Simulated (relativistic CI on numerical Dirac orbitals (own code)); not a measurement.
**Electric-dipole lines of Ra69+**

Calculated at this level of theory: Dirac-Coulomb-Breit CI, separate exchange-only KLI orbitals for each configuration, model QED (radiative potential, 1s self-energy scaled to tabulated hydrogen-like ionisation energies), unscaled Slater integrals (own radial code, finite nucleus).

Configurations in the expansion (outside the closed core [Ne]): 3s²3p⁶3d, 3s²3p⁵3d², 3s3p⁶3d², 3s²3p⁶4s, 3s²3p⁶4p, 3s²3p⁶4d, 3s²3p⁵3d4s, 3s²3p⁶4f, 3s²3p⁵3d4p, 3p⁶3d³, 3p⁵3d⁴, 3p⁵3d³4s. Double excitations out of closed p, d and f shells are left out; levels of such configurations are missing from the list, as are those of other unlisted configurations, and high levels can miss mixing partners. These lack a partner that the ground configuration has and come out too high: 3s²3p⁵3d4p.

| λ vac (Å) | Lower | Upper | A (s⁻¹) | gf | Branching (%) |
| --- | --- | --- | --- | --- | --- |
| 3.5065 | 3s²3p⁶3d ²D5/2 [2] | 3s²3p⁵3d4s ²D°5/2 [177] | 5.26e+13 | 5.81e-01 | 99.6 |
| 3.5112 | 3s²3p⁶3d ²D5/2 [2] | 3s²3p⁵3d4s ⁴D°7/2 [173] | 1.58e+13 | 2.33e-01 | 99.0 |
| 3.5147 | 3s²3p⁶3d ²D3/2 [1] | 3s²3p⁵3d4s ²D°3/2 [112] | 6.33e+13 | 4.69e-01 | 99.7 |
| 3.5164 | 3s²3p⁶3d ²D3/2 [1] | 3s²3p⁵3d4s ²F°5/2 [111] | 4.06e+13 | 4.52e-01 | 99.5 |
| 3.5213 | 3s²3p⁶3d ²D5/2 [2] | 3s²3p⁵3d4s ²D°3/2 [169] | 3.30e+13 | 2.45e-01 | 99.4 |
| 3.5217 | 3s²3p⁶3d ²D3/2 [1] | 3s²3p⁵3d4s ⁴F°5/2 [107] | 3.21e+13 | 3.58e-01 | 99.5 |
| 3.5235 | 3s²3p⁶3d ²D3/2 [1] | 3s²3p⁵3d4s ²P°1/2 [106] | 5.52e+13 | 2.05e-01 | 99.6 |
| 3.5267 | 3s²3p⁶3d ²D5/2 [2] | 3s²3p⁵3d4s ²F°7/2 [167] | 5.68e+13 | 8.47e-01 | 99.6 |
| 10.461 | 3s²3p⁶3d ²D3/2 [1] | 3s²3p⁵3d² ²D°3/2 [34] | 2.30e+13 | 1.51e+00 | 99.9 |
| 10.491 | 3s²3p⁶3d ²D3/2 [1] | 3s²3p⁵3d² ²P°1/2 [33] | 1.16e+13 | 3.83e-01 | 100.0 |
| 10.493 | 3s²3p⁶3d ²D5/2 [2] | 3s²3p⁵3d² ²P°3/2 [42] | 1.53e+13 | 1.01e+00 | 99.9 |
| 10.566 | 3s²3p⁶3d ²D5/2 [2] | 3s²3p⁵3d² ²F°7/2 [41] | 1.34e+13 | 1.79e+00 | 100.0 |
| 10.603 | 3s²3p⁶3d ²D5/2 [2] | 3s²3p⁵3d² ²D°5/2 [40] | 1.49e+13 | 1.51e+00 | 99.9 |
| 11.003 | 3s²3p⁶3d ²D3/2 [1] | 3s²3p⁵3d² ⁴G°5/2 [32] | 3.45e+12 | 3.76e-01 | 99.8 |
| 11.122 | 3s²3p⁵3d² ²G°7/2 [14] | 3s3p⁶3d² ²G7/2 [56] | 3.61e+12 | 5.35e-01 | 17.2 |
| 11.143 | 3s²3p⁵3d² ⁴F°9/2 [25] | 3s3p⁶3d² ²F7/2 [61] | 5.57e+12 | 8.29e-01 | 26.9 |
| 11.160 | 3s²3p⁵3d² ⁴P°5/2 [12] | 3s3p⁶3d² ²F5/2 [55] | 4.67e+12 | 5.23e-01 | 22.0 |
| 11.185 | 3s²3p⁵3d² ⁴D°5/2 [8] | 3s3p⁶3d² ⁴F5/2 [52] | 4.09e+12 | 4.61e-01 | 19.4 |
| 11.193 | 3s²3p⁵3d² ²G°7/2 [14] | 3s3p⁶3d² ²F5/2 [55] | 7.04e+12 | 7.93e-01 | 33.2 |
| 11.212 | 3s²3p⁵3d² ²H°11/2 [13] | 3s3p⁶3d² ²G9/2 [54] | 1.30e+13 | 2.45e+00 | 60.7 |
| 11.239 | 3s²3p⁵3d² ⁴F°5/2 [5] | 3s3p⁶3d² ⁴F5/2 [44] | 5.64e+12 | 6.40e-01 | 26.2 |
| 11.259 | 3s²3p⁵3d² ²G°7/2 [6] | 3s3p⁶3d² ⁴F5/2 [44] | 1.42e+13 | 1.62e+00 | 65.8 |
| 11.260 | 3s²3p⁵3d² ⁴G°11/2 [23] | 3s3p⁶3d² ⁴F9/2 [59] | 1.28e+13 | 2.44e+00 | 60.6 |
| 11.262 | 3s²3p⁵3d² ⁴D°5/2 [17] | 3s3p⁶3d² ²P3/2 [57] | 9.29e+12 | 7.06e-01 | 44.1 |
| 11.267 | 3s²3p⁵3d² ²F°7/2 [16] | 3s3p⁶3d² ²G7/2 [56] | 4.06e+12 | 6.18e-01 | 19.4 |
| 11.273 | 3s²3p⁵3d² ⁴D°3/2 [3] | 3s3p⁶3d² ⁴F3/2 [43] | 7.95e+12 | 6.06e-01 | 37.4 |
| 11.274 | 3s²3p⁵3d² ²F°7/2 [26] | 3s3p⁶3d² ²D5/2 [60] | 1.25e+13 | 1.42e+00 | 59.1 |
| 11.283 | 3s²3p⁵3d² ⁴F°7/2 [10] | 3s3p⁶3d² ⁴F5/2 [52] | 8.42e+12 | 9.64e-01 | 39.8 |
| 11.284 | 3s²3p⁵3d² ⁴G°9/2 [9] | 3s3p⁶3d² ⁴F7/2 [51] | 1.27e+13 | 1.94e+00 | 59.6 |
| 11.305 | 3s²3p⁵3d² ²P°3/2 [7] | 3s3p⁶3d² ⁴P1/2 [45] | 1.96e+13 | 7.52e-01 | 91.6 |
| 11.323 | 3s²3p⁵3d² ⁴D°1/2 [4] | 3s3p⁶3d² ⁴F3/2 [43] | 5.17e+12 | 3.97e-01 | 24.3 |
| 11.329 | 3s²3p⁵3d² ²G°9/2 [18] | 3s3p⁶3d² ²G7/2 [56] | 5.53e+12 | 8.52e-01 | 26.4 |
| 11.334 | 3s²3p⁵3d² ⁴F°7/2 [10] | 3s3p⁶3d² ⁴F7/2 [51] | 4.08e+12 | 6.29e-01 | 19.1 |
| 11.365 | 3s²3p⁵3d² ⁴F°5/2 [5] | 3s3p⁶3d² ⁴F3/2 [43] | 7.30e+12 | 5.66e-01 | 34.4 |
| 11.400 | 3s²3p⁵3d² ⁴F°9/2 [25] | 3s3p⁶3d² ⁴F9/2 [59] | 6.10e+12 | 1.19e+00 | 28.8 |
| 11.444 | 3s²3p⁵3d² ²G°9/2 [18] | 3s3p⁶3d² ²G9/2 [54] | 5.85e+12 | 1.15e+00 | 27.3 |
| 11.479 | 3s²3p⁵3d² ²F°7/2 [28] | 3s3p⁶3d² ²F7/2 [61] | 6.43e+12 | 1.02e+00 | 31.1 |
| 11.674 | 3s²3p⁵3d² ²F°5/2 [21] | 3s3p⁶3d² ²G7/2 [56] | 5.83e+12 | 9.52e-01 | 27.8 |
| 21.947 | 3s²3p⁶3d ²D3/2 [1] | 3s²3p⁵3d² ²P°1/2 [22] | 2.74e+12 | 3.96e-01 | 100.0 |
| 22.089 | 3s²3p⁶3d ²D5/2 [2] | 3s²3p⁵3d² ²P°3/2 [31] | 2.30e+12 | 6.73e-01 | 100.0 |
| 22.186 | 3s²3p⁶3d ²D5/2 [2] | 3s²3p⁵3d² ²D°5/2 [30] | 2.89e+12 | 1.28e+00 | 99.0 |
| 22.245 | 3s²3p⁶3d ²D3/2 [1] | 3s²3p⁵3d² ²F°5/2 [21] | 2.53e+12 | 1.13e+00 | 99.6 |
| 22.539 | 3p⁶3d³ ²H9/2 [67] | 3p⁵3d⁴ ²H°9/2 [148] | 2.43e+12 | 1.85e+00 | n/a |
| 22.560 | 3s²3p⁶3d ²D3/2 [1] | 3s²3p⁵3d² ²D°3/2 [20] | 2.09e+12 | 6.37e-01 | 99.9 |
| 23.206 | 3s²3p⁶3d ²D5/2 [2] | 3s²3p⁵3d² ²F°7/2 [28] | 8.26e+11 | 5.33e-01 | 100.0 |

Terms are leading LS components. Brackets give the number of a level in order of energy, since labels repeat. The list gives strong lines, with weight on those to low levels, without lines whose two gauges differ by over a factor of 2.5, among the lowest 200 of 570 levels, so that lines to higher ones, which can be the strongest, are missing. Levels whose partners in the same complex of configurations lie outside the list can be far off, and so can their lines. Rates are taken at the computed energies, electric ones in the length gauge.

At this charge energies of transitions that change n are usually good to better than 1 %, and those within a shell (Δn = 0) to a few per cent.

LS names give the leading component of a level, which can be under half, so a name can repeat, a term be missing and a line seem to break the LS rules.

Cost: the run behind this took 0.43 s of wall time on one thread of Arm Neoverse V2. The host was shared with other jobs.
